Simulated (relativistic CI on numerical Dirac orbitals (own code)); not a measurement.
**Rf XV: what numerical and physical settings do to a radial Dirac CI calculation**

Reference input:

```
atom Rf  Z=104  charge=14  electrons=90
nucleus A=267  rms_radius_fm=5.9532
hamiltonian dirac-coulomb  breit=on  qed=on  c_scale=1
orbitals kli  potential=per-configuration
slater_scale 1
correlation none
mixing on
grid step=0.0125 r_max=21.6
scf mixing=0.4 start=green max_iterations=150 tolerance=2e-08 node_fill=0.05
configurations
  [Rn] 5f4
  [Rn] 5f3 7s
  [Rn] 5f2 7s2
  [Rn] 5f2 7s 7p
  [Rn] 5f2 7p2
end
```

Computed lowest total energy -38528.43629 Ha, first excitation 20401.8 cm⁻¹, 59 SCF steps. Runs with settings changed; * marks those that are bad on purpose (the QED terms keep the true α when c is scaled):

| Changed | Outcome | Lowest level | ΔE (Ha) | First excitation (cm⁻¹) | SCF steps | Message |
| --- | --- | --- | --- | --- | --- | --- |
| Breit term off, speed of light × 2, start potential bare | converged | 5f⁴ ⁵I4 | 3450 | 4235.9 | 69 |  |
| iteration limit 20, Breit term off | converged | 5f⁴ ⁵I4 | -59.6 | 20163.9 | 59 |  |
| speed of light × 2, nuclear radius 5.3579 fm, iteration limit 30 | converged | 5f⁴ ⁵I4 | 3460 | 4086.7 | 55 |  |
| QED terms off | converged | 5f⁴ ⁵I4 | -42.8 | 20417.5 | 59 |  |
| node fill of the KLI weights 50 * | converged | 5f⁴ ⁵I4 | 1.54 | 18955.6 | 59 |  |
| SCF mixing 1.3 * | converged | 5f⁴ ⁵I4 | -4.36e-09 | 20401.8 | 58 |  |
